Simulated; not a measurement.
Computed with an electronic-structure code on PBE0-D4/def2-TZVP structures; ΔE is electronic, products minus reactants. CBS: MP2 limit from def2 TZ/QZ plus the TZ coupled-cluster correction, frozen cores. This one scheme is used for every species. DFT in def2-TZVPP. B3LYP here is the variant with VWN-RPA as its local correlation; programs differ in this. One conformer a species, not always the lowest.

`CO[SiH](O)[SiH3]` + `C#COC` → `C#COCC` + `O[SiH](O)[SiH3]`  (formal exchange of groups at a C–O bond)

(1) Is it downhill or uphill in electronic energy at CCSD(T)/CBS, and by how much? (Best estimate.)

(2) What do these levels give: PBE-D4, r2SCAN-D4, PBE0-D4, B3LYP-D4, ωB97X-V, PBE, r2SCAN, B3LYP, HF/def2-TZVPP, MP2/def2-TZVPP, CCSD(T)/def2-TZVPP, CCSD/CBS(def2)? (An estimate is asked.)

Largest T1 diagnostic among the species: 0.013.

Answers

(1) The program gave: Downhill: ΔE = -0.73 eV.

(2) The calculation gave: PBE-D4 -0.69, r2SCAN-D4 -0.71, PBE0-D4 -0.70, B3LYP-D4 -0.63, ωB97X-V -0.67, PBE -0.69, r2SCAN -0.71, B3LYP -0.63, HF/def2-TZVPP -0.59, MP2/def2-TZVPP -0.76, CCSD(T)/def2-TZVPP -0.70, CCSD/CBS(def2) -0.72 eV.

In def2-TZVPP, CCSD(T) changes the Hartree–Fock value by −0.11 eV (the triples alone add −0.01 eV) and MP2 changes it by −0.17 eV.

Wall times of runs on species here (8 to 13 atoms): PBE-D4/def2-TZVPP single point (4 runs), 1.7 to 5.5 s each on 2 to 4 threads; PBE0-D4/def2-TZVP vibrational analysis (2 runs), 72 s to 4.1 min each on 2 to 4 threads, plus one NVIDIA H100 GPU for one of the runs. They ran on AMD EPYC 7R13 or Intel Xeon 6975P-C (where recorded). Some hosts and some GPUs were shared, and the program was a development build.
